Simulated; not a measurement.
Po I, 84 electrons, occupied as [Hg] 6p4.

Method: Dirac Kohn-Sham, PBE, spin-unpolarised, spherical densities, finite nucleus; open shells fill j = l - 1/2 first; Fermi nuclear charge, rms radius 5.5628 fm; computed with a radial shooting solver on a logarithmic mesh with Libxc functionals.

Energy parts (hartree):
| part | energy |
|---|---|
| total | -22240.4321 |
| kinetic | 26096.4235 |
| electron-nucleus | -56457.8775 |
| Hartree | 8528.0410 |
| exchange-correlation | -407.0192 |

Orbitals (lengths in bohr, moments of r in powers of bohr; r(max) is where P^2 peaks):
| orbital | occ. | eigenvalue (hartree) | <r^4> | r(max) | <r^2> |
|---|---|---|---|---|---|
| 1s1/2 | 2 | -3418.945 | 3.139e-07 | 0.009480 | 0.0003357 |
| 2s1/2 | 2 | -616.5182 | 0.00004450 | 0.05549 | 0.005020 |
| 2p1/2 | 2 | -592.9213 | 0.00002605 | 0.04041 | 0.003517 |
| 2p3/2 | 4 | -502.6615 | 0.00004326 | 0.04836 | 0.004695 |
| 3s1/2 | 2 | -149.5908 | 0.001600 | 0.1562 | 0.03249 |
| 3p1/2 | 2 | -138.8439 | 0.001379 | 0.1453 | 0.02944 |
| 3p3/2 | 4 | -118.5655 | 0.002000 | 0.1612 | 0.03573 |
| 3d3/2 | 4 | -100.9003 | 0.001301 | 0.1250 | 0.02715 |
| 3d5/2 | 6 | -96.61758 | 0.001452 | 0.1293 | 0.02885 |
| 4s1/2 | 2 | -34.76593 | 0.03446 | 0.3501 | 0.1547 |
| 4p1/2 | 2 | -30.05764 | 0.03604 | 0.3472 | 0.1563 |
| 4p3/2 | 4 | -25.02708 | 0.05124 | 0.3793 | 0.1866 |
| 4d3/2 | 4 | -17.35479 | 0.05787 | 0.3696 | 0.1921 |
| 4d5/2 | 6 | -16.41596 | 0.06415 | 0.3793 | 0.2024 |
| 4f5/2 | 6 | -6.43870 | 0.08917 | 0.3325 | 0.2162 |
| 4f7/2 | 8 | -6.21903 | 0.09422 | 0.3369 | 0.2222 |
| 5s1/2 | 2 | -6.26672 | 0.7728 | 0.7543 | 0.7354 |
| 5p1/2 | 2 | -4.60777 | 1.015 | 0.7871 | 0.8320 |
| 5p3/2 | 4 | -3.61126 | 1.506 | 0.8623 | 1.011 |
| 5d3/2 | 4 | -1.27102 | 3.893 | 0.9820 | 1.535 |
| 5d5/2 | 6 | -1.14480 | 4.515 | 1.011 | 1.647 |
| 6s1/2 | 2 | -0.60368 | 35.99 | 1.794 | 4.832 |
| 6p1/2 | 2 | -0.26168 | 96.58 | 2.105 | 7.560 |
| 6p3/2 | 2 | -0.17459 | 185.4 | 2.407 | 10.33 |

The highest occupied level is 6p3/2 at -4.751 eV. Summed over all electrons, <r^2> = 75.64 bohr^2, which gives a Langevin (diamagnetic) susceptibility term of -59.9 x 10^-6 cm^3/mol. The density falls to 0.001 e/bohr^3 at r = 4.70 bohr. For comparison, the ionisation energy in NIST's Atomic Spectra Database is 8.418 eV (measured). In exact Kohn-Sham theory the highest level is minus the ionisation energy, but local and semilocal functionals leave it too shallow, through self-interaction and a potential that decays too fast; potentials with the right tail come closer.

Beside tabulated values, note that spin-unpolarised runs miss the spin-polarisation part of the exchange energy of open shells.

The run behind this took 0.22 s on one thread (processor not recorded).
